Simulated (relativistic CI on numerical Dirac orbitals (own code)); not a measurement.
# What each ingredient does to the levels of Fl⁹⁵⁺

Base calculation: Dirac-Coulomb-Breit CI, KLI orbitals optimised for each configuration, model QED, unscaled Slater integrals.

Configurations in the expansion (outside the closed core [Ne]): 3s2 3p6 3d, 3s2 3p5 3d2, 3s 3p6 3d2, 3s2 3p6 4s, 3s2 3p6 4p, 3s2 3p6 4d, 3s2 3p5 3d 4s, 3s2 3p6 4f, 3s2 3p5 3d 4p, 3s2 3p5 3d 4d, 3s2 3p6 5s, 3s2 3p5 3d 4f, 3s 3p6 3d 4s, 3s2 3p6 5p, 3s2 3p6 5d, 3s2 3p6 5f, 3s2 3p6 5g, 3s 3p6 3d 4p, 3s 3p6 4s2, 3s2 3p5 3d 5s, 3s2 3p6 6s, 3p6 3d3, 3p5 3d4, 3p5 3d3 4s, 3p6 3d2 4s, 3p5 3d2 4s2. Double excitations out of closed p, d and f shells are left out; levels of such configurations are missing from the list, as are those of other unlisted configurations, and high levels can miss mixing partners. These lack a partner that the ground configuration has and come out too high: 3s2 3p5 3d 4p, 3s2 3p5 3d 4d, 3s2 3p5 3d 4f, 3s2 3p5 3d 5s.

Variants: (1) configuration mixing switched off; (2) one mean potential for all configurations. Shifts of the energy above 3s2 3p6 3d 2D_3/2, in eV, for the lowest level and the first level of each name with at least 55 % of one term (blank where a level changes its place among those of its configuration and J or its character, or is not in the variant):

| Level | Base | Δ(1) | Δ(2) |
| --- | --- | --- | --- |
| 3s2 3p6 3d 2D_3/2 | 0.00 | 0.00 | 0.00 |
| 3s2 3p5 3d2 4D°_1/2 | 464.48 | -2.09 | -1.23 |
| 3s2 3p6 3d 2D_5/2 | 567.94 | -0.14 | -0.01 |
| 3s2 3p5 3d2 4G°_9/2 | 1014.00 | -2.16 | -1.23 |
| 3s2 3p5 3d2 2H°_11/2 | 1030.59 | -2.14 | -1.23 |
| 3s2 3p5 3d2 2G°_9/2 | 1063.00 | -2.12 | -1.23 |
| 3s2 3p5 3d2 2F°_5/2 | 1107.17 | -1.77 | -1.24 |
| 3s2 3p5 3d2 2P°_1/2 | 1116.89 | -2.13 | -1.24 |
| 3s2 3p5 3d2 4G°_11/2 | 1578.74 | -2.18 | -1.23 |
| 3s 3p6 3d2 4F_3/2 | 4115.19 | -1.40 | -1.16 |
| 3s2 3p5 3d2 2H°_9/2 | 4261.10 | -2.19 | -1.22 |
| 3s 3p6 3d2 4F_7/2 | 4676.41 | -1.45 | -1.16 |
| 3s 3p6 3d2 4P_3/2 | 4695.30 | -1.40 | -1.16 |
| 3s 3p6 3d2 2G_9/2 | 4703.82 | -1.46 | -1.16 |
| 3s 3p6 3d2 2F_5/2 | 4712.84 | -1.61 | -1.16 |
| 3s 3p6 3d2 2G_7/2 | 4721.18 | -1.52 | -1.16 |
| 3s 3p6 3d2 2P_1/2 | 4739.25 | -1.25 | -1.16 |
| 3s 3p6 3d2 4F_9/2 | 5243.59 | -1.46 | -1.16 |

At this charge energies of transitions that change n are usually good to better than 1 %, and those within a shell (Δn = 0) to a few per cent.

Ionisation energy from the two ground configurations alone: base 15481.4 eV.

LS names give the leading component of a level, which can be under half, so a name can repeat, a term be missing and a line seem to break the LS rules.

Timing: 3 timed runs behind this took 1.3 to 1.7 s of wall time each, on one thread of Arm Neoverse V2. The hosts were shared, so the times are rough.
